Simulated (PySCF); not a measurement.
An EPR job on `[H]/N=C\c1[c]cc(F)cc1` [radical].

Computed with UKS B3LYP, pcH-1 on C F H N, non-relativistic, mean-field spin-orbit, GIAO (PySCF 2.14.0). Geometry: GFN2-xTB. The input is one job of a driver script: a line of settings, then coordinates in Å.

Command:
```bash
OMP_NUM_THREADS=1 python probes_run.py task.json out
```

Input:
```
{"job": {"kind": "epr", "basis": "pcH-1"}, "charge": 0, "multiplicity": 2}
N      3.100122     0.605143    -0.254879
C      2.209712    -0.268780    -0.102061
C      0.757501    -0.073024    -0.038285
C      0.150399     1.153631    -0.146267
C     -1.186547     1.391465    -0.094315
C     -2.001674     0.275417     0.085254
F     -3.334186     0.444881     0.145498
C     -1.468370    -0.998233     0.202222
C     -0.101099    -1.170439     0.141804
H      2.750892     1.559201    -0.343348
H      2.549227    -1.296872    -0.004996
H     -1.623467     2.373481    -0.184385
H     -2.131656    -1.838377     0.339385
H      0.328468    -2.157967     0.232207
```

Q: Estimate the output.

A: 
```
UKS, coarse grid
  cycle   1  E = -424.17977703  |g| = 4.50e-01
  cycle   2  E = -424.05913025  |g| = 7.17e-01
  cycle   3  E = -424.25944952  |g| = 1.11e-01
  cycle   4  E = -424.26429307  |g| = 5.21e-02
  cycle   5  E = -424.26535868  |g| = 1.93e-02
  cycle   6  E = -424.26553688  |g| = 5.64e-03
  cycle   7  E = -424.26555807  |g| = 3.16e-03
  cycle   8  E = -424.26556801  |g| = 1.31e-03
  cycle   9  E = -424.26557227  |g| = 9.10e-04
UKS, final grid
  cycle   1  E = -424.26554329  |g| = 1.31e-03
  cycle   2  E = -424.26554193  |g| = 2.29e-03
  cycle   3  E = -424.26554460  |g| = 2.84e-04
  cycle   4  E = -424.26554474  |g| = 2.23e-04
  cycle   5  E = -424.26554493  |g| = 1.18e-04
  cycle   6  E = -424.26554494  |g| = 2.25e-05
E = -424.26554494 Eh   <S^2> = 0.7578 (exact 0.7500)
g shifts (ppm)      1          2          3
  rmc          -169       -169       -169
  gc             28         16          7
  oz_so        -516        -54       1345
  total        -657       -207       1184
hyperfine (MHz)  atom isotope    a_iso     a_fc   dipolar eigenvalues
    0   14N      -0.53      -0.53     -2.02      0.56      1.46
    1   13C      20.99      20.99     -2.66     -1.04      3.70
    2   13C       7.55       7.55    -14.04     -3.13     17.17
    3   13C     390.07     390.07    -79.98    -62.19    142.17
    4   13C      13.18      13.18    -13.63     -1.21     14.85
    5   13C      70.36      70.36     -5.84     -0.92      6.76
    6   19F      28.12      28.12    -27.27     -8.08     35.36
    7   13C      -7.00      -7.00     -6.48      2.51      3.97
    8   13C      51.37      51.37     -6.13     -1.73      7.86
    9    1H      -0.28      -0.28     -6.19     -5.00     11.19
   10    1H      -2.85      -2.85     -2.30     -1.76      4.06
   11    1H      68.14      68.14     -6.68     -5.59     12.27
   12    1H       3.22       3.22     -1.58      0.34      1.24
   13    1H      25.35      25.35     -2.91     -2.26      5.17
```

rmc, gc and oz_so are the mass-correction, gauge-correction and orbital-Zeeman/spin–orbit parts of the g shift along its three principal axes; a_iso is the isotropic hyperfine coupling and a_fc its Fermi-contact part. Atoms in this output count from 0.

Q: How far is ⟨S²⟩ from the pure-spin value?

A: S = 0.5 gives S(S+1) = 0.75; the run has 0.7578, 0.0078 more.

Q: Get g_iso from the total shifts.

A: Their mean is 107 ppm; added to g_e = 2.002319 it gives 2.00243.

Main results: ⟨S²⟩ 0.758; g_iso 2.0024.

The structure is a single GFN2-xTB conformer in the gas phase; no vibrational or solvent corrections.

On an Arm Neoverse V2 with one thread (shared host), this took 73 s of wall time (grids of density and orbitals included) and 1.0 GiB of memory at its peak.
Labels such as C1 count atoms from 1, the log's own numbers from 0.
